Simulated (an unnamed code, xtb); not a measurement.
Final energies of Sb2Br2, multiplicity 1 in kcal/mol relative to the start "trans-bent", each level at its own relaxed geometry (xtb for GFN2-xTB, else the unnamed code in def2-TZVP with def2 ECPs; the unnamed code runs restricted). Saddle points were followed down their imaginary modes. A star marks a level that ends at another structure (bonds, symmetry or shape) than PBE0-D3(BJ). These are local relaxations, not a global search.

The structure taken as zero, at PBE0-D3(BJ)/def2-TZVP with def2 ECPs:

```xyz
4

Sb     0.3778     0.0000    -1.2571
Sb    -0.3778     0.0000     1.2571
Br    -1.9911     0.0000    -2.1296
Br     1.9911     0.0000     2.1296
```
Charge 0, spin multiplicity 1.

Some of these ends are very flat (a mode under 20 cm⁻¹), so their symmetry is not resolved and earns no star.

```json
[
 {"start": "both ligands on one centre, atom Sb1", "ends at PBE0-D3(BJ) as": "network as at the start; planar, 3 bonds (2 Br with 1 neighbour, 1 Sb with 1 neighbour, 1 Sb with 3 neighbours) [Br][Sb]([Br])[Sb] (C2v)", "GFN2-xTB": "14.7*", "PBE0-D3(BJ)": "37.7"},
 {"start": "twisted", "ends at PBE0-D3(BJ) as": "network as at the start; a cis-bent chain Br–Sb–Sb–Br (C2v); against the zero: sorted bond angles differing by up to 9°; Br–Sb–Sb–Br torsions 0° against 180°", "GFN2-xTB": "0.0*", "PBE0-D3(BJ)": "2.9"},
 {"start": "trans-bent", "ends at PBE0-D3(BJ) as": "network as at the start; a trans-bent chain Br–Sb–Sb–Br (C2h)", "GFN2-xTB": "0.0", "PBE0-D3(BJ)": "0.0"},
 {"start": "cis-bent", "ends at PBE0-D3(BJ) as": "network as at the start; a cis-bent chain Br–Sb–Sb–Br (C2v); against the zero: sorted bond angles differing by up to 10°; Br–Sb–Sb–Br torsions 0° against 180°", "GFN2-xTB": "7.4", "PBE0-D3(BJ)": "2.9"}
]
```

* both ligands on one centre, atom Sb1, GFN2-xTB: network as at the start; three-dimensional, 3 bonds (2 Br with 1 neighbour, 1 Sb with 1 neighbour, 1 Sb with 3 neighbours) [Br][Sb]([Br])[Sb] (C1); against PBE0-D3(BJ): Sb–Sb 2.87 against 2.50 Å; Br–Sb 2.58/2.59 against 2.49 Å; sorted bond angles differing by up to 48°.
* twisted, GFN2-xTB: network as at the start; a trans-bent chain Br–Sb–Sb–Br (C2h); against PBE0-D3(BJ): Br–Sb 2.57 against 2.49 Å; Sb–Sb 2.71 against 2.65 Å; sorted bond angles differing by up to 12°; Br–Sb–Sb–Br torsions 180° against 0°.

Spin–orbit coupling is left out, which matters for heavy atoms.

These singlets are restricted; the higher structures may have open shells.
